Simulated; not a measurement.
Program: an electronic-structure code.

Input:

```yaml
crystal:
  periodic: [false, false, false]
  atoms:
    - { symbol: F, position_ang: [-1.84616, 1.27588, 0.729661] }
    - { symbol: Si, position_ang: [-0.574316, 0.459139, 0.122152] }
    - { symbol: Si, position_ang: [0.413343, -0.950286, 1.664179] }
    - { symbol: C, position_ang: [0.326049, 1.282969, -1.219177] }
    - { symbol: Si, position_ang: [-0.371485, -0.266221, -2.222822] }
    - { symbol: H, position_ang: [0.351354, -0.354209, 3.046341] }
    - { symbol: H, position_ang: [1.847279, -1.127506, 1.244132] }
    - { symbol: H, position_ang: [-0.291267, -2.279335, 1.669605] }
    - { symbol: H, position_ang: [-0.103787, 2.251346, -1.544513] }
    - { symbol: H, position_ang: [1.430287, 1.318918, -1.157027] }
    - { symbol: H, position_ang: [-1.518665, -0.414137, -0.997728] }
    - { symbol: H, position_ang: [0.414267, -1.251658, -1.300905] }
basis:
  gaussian: { orbitals: def2-SVP }
hamiltonian:
  xc: lda
neb:
  order_check: false
  images: 9
  f_tol: 0.05
  max_iterations: 8
  final_atoms:
    - { symbol: F, position_ang: [-1.18040989, 2.00295941, 1.85304916] }
    - { symbol: Si, position_ang: [-0.5475277, 0.95546356, 0.78677318] }
    - { symbol: Si, position_ang: [0.30607367, -0.9203204, 1.85328597] }
    - { symbol: C, position_ang: [-0.54904273, 1.23994912, -0.89476476] }
    - { symbol: Si, position_ang: [0.21559603, -0.07490782, -1.92189327] }
    - { symbol: H, position_ang: [0.07719721, -0.72462797, 3.32787062] }
    - { symbol: H, position_ang: [1.77895366, -1.05030952, 1.57987015] }
    - { symbol: H, position_ang: [-0.41295197, -2.15396992, 1.38147479] }
    - { symbol: H, position_ang: [-0.97507837, 2.15584746, -1.34387676] }
    - { symbol: H, position_ang: [1.40977112, 0.39669829, -2.7176762] }
    - { symbol: H, position_ang: [-0.74616015, -0.7204696, -2.89122043] }
    - { symbol: H, position_ang: [0.70047812, -1.16141259, -0.97899445] }
  initial_path: idpp
  relax_end_points: true
```

Run as:

```bash
$ dft run input.yaml --threads 2 --pin off --max-ram 3072MiB --backend cpu --events-out ev --progress --plain --runs-dir out
```

Q: What happens when this is run?

A: The input was rejected before any iteration.

```
Error: invalid value for `basis.gaussian`: such a run doesn't read neb.relax_end_points; remove what it names
```

Cost: the LDA/def2-SVP path search behind this (12 atoms in its input) lasted 0.02 s of wall time on 2 threads of Intel Xeon 6975P-C (Granite Rapids). The host was shared, and the program was a development build.
